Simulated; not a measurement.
`C=[N][SnH2][CH3]` + `C#CNCN` → `C#CN(C)CN` + `C=[N][SnH3]`  (substitution at a C–Sn bond)

Computed with an electronic-structure code on PBE0-D4/def2-TZVP structures; ΔE is electronic, products minus reactants. CCSD(T)/CBS is the MP2 limit (def2-TZVPP, def2-QZVPP) plus CCSD(T) − MP2 in def2-TZVPP, frozen cores. DFT in def2-TZVPP. B3LYP here is the variant with VWN-RPA as its local correlation; programs differ in this. def2 core potentials past Kr. For Sn outer-core shells are correlated without core-valence functions, which leaves a few kJ/mol of doubt a bond. Each species was taken in one conformer, which may not be the lowest.

```
             level  ΔE (kJ/mol)  difference from CCSD(T)/CBS
            PBE-D4         43.8                         -7.6
           PBE0-D4         44.1                         -7.3
          B3LYP-D4         43.4                         -8.0
            B2PLYP         47.5                         -3.9
               PBE         46.9                         -4.5
            r2SCAN         45.4                         -6.0
              PBE0         46.7                         -4.7
     HF/def2-TZVPP         44.4                         -7.0
    MP2/def2-TZVPP         48.0                         -3.4
SCS-MP2/def2-TZVPP         45.8                         -5.6
     HF/def2-QZVPP         44.9                         -6.5
    MP2/def2-QZVPP         51.8                          0.4
SCS-MP2/def2-QZVPP         49.5                         -1.9
      HF/CBS(def2)         44.9                         -6.5
     MP2/CBS(def2)         54.3                          2.9
    CCSD/CBS(def2)         52.4                          1.0
       CCSD(T)/CBS         51.4                            0
```

Largest T1 diagnostic among the species: 0.014.

The D4 term adds −4.7 kJ/mol with B3LYP and −2.6 kJ/mol with PBE0; it sums over pairs of atoms, weighted by their polarisabilities, and B3LYP, whose exchange is more repulsive, gets the larger term.

CCSD(T)/CBS has its own doubt, a few kJ/mol and more with outer-core shells, so smaller differences from it don't rank the levels.

Wall-clock times of runs on species here (8 to 14 atoms): PBE-D4/def2-TZVPP single point (4 runs), 2 to 3 s each on 2 to 4 threads; PBE0-D4/def2-TZVPP single point (4 runs), 2 to 3.3 s each on 2 to 4 threads; B3LYP-D4/def2-TZVPP single point (4 runs), 3.5 to 5.5 s each on 2 to 4 threads; PBE0-D4/def2-TZVP relaxation (4 runs), 22 to 34 s each on 2 to 4 threads; PBE0-D4/def2-TZVP vibrational analysis, 1.8 min on 2 threads; CCSD(T)/def2-TZVPP single point (4 runs), 87 s to 16 min each on 2 to 4 threads. They ran on Arm Neoverse V1 or Arm Neoverse V2. The hosts were shared, and the program was a development build.
